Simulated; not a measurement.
Reactions of `CB(C)CN`.

Isolated molecules relaxed with PBE0-D4/def2-TZVP; ΔE leaves out vibrations. CCSD(T)/CBS adds triple-zeta CCSD(T) − MP2 to the extrapolated MP2 energy (def2 sets, frozen cores). This one scheme is used for every species, atoms too. DFT in def2-TZVPP. No spin–orbit coupling; open shells (•) take unrestricted orbitals. Spin–orbit coupling would lower the free atoms: a little for B, C. Elements past krypton have def2 core potentials. Bonds to Mo are less sure, by a few kJ/mol each and by 10 to 20 or more in all where they break to atoms, as the def2 sets lack core-valence functions. Each species was taken in one conformer, which may not be the lowest.

```tsv
reaction	ωB97M-V (eV)	PBE0-D4 (eV)	HF/CBS(def2) (eV)
`CB(C)CN` + HCl → `CB(C)Cl` + CH₃NH₂	-1.04	-1.04	-1.16
`CB(C)CN` + `C=O` → `CB(C)C=O` + CH₃NH₂	0.03	0.01	-0.04
`CB(C)CN` + `[OH][Mo]([OH])([F])([F])([F])[F]` → `C[O][Mo]([OH])([F])([F])([F])[F]` + `CBCN`	0.73	0.71	0.56
`CB(C)CN` + H₂ → `CBCN` + CH₄	-0.17	-0.17	-0.45
`CB(C)CN` → B• + 3 C• + 10 H• + N•	59.53	59.64	44.45
`CB(C)CN` → `[CH2]` (triplet) + `CB(C)N`	2.78	2.74	1.22
`CB(C)CN` + HCl → `CB(Cl)CN` + CH₄	-1.08	-1.08	-1.10
`CB(C)CN` + HCl → `CB(C)CCl` + NH₃	-0.20	-0.20	-0.17
`CB(C)CN` + silanol → `CB(C)O[SiH3]` + CH₃NH₂	-1.40	-1.36	-1.56
`CB(C)CN` → `CC(C)BN`	-1.16	-1.14	-1.19
```

(1) Give the CCSD(T)/CBS values in the same order. (An estimate is asked.)

Largest T1 diagnostic: 0.025, for `[OH][Mo]([OH])([F])([F])([F])[F]`.

Answers

(1) The calculation gave: -1.04, 0.03, 0.66, -0.16, 59.12, 2.73, -1.07, -0.23, -1.40, -1.20 eV.

Wall-clock times of runs on species here (2 to 15 atoms): PBE0-D4/def2-TZVPP single point (19 runs), 0.05 to 9 s each on 2 to 4 threads, plus one NVIDIA H100 GPU for 2 of the runs; PBE0-D4/def2-TZVP vibrational analysis (17 runs), 0.15 s to 5.7 min each on 2 to 4 threads, plus one NVIDIA H100 GPU for 2 of the runs. They ran on various AMD EPYC, Arm Neoverse and Intel Xeon processors (where recorded). Some hosts and some GPUs were shared, so the times are rough. The program was a development build.
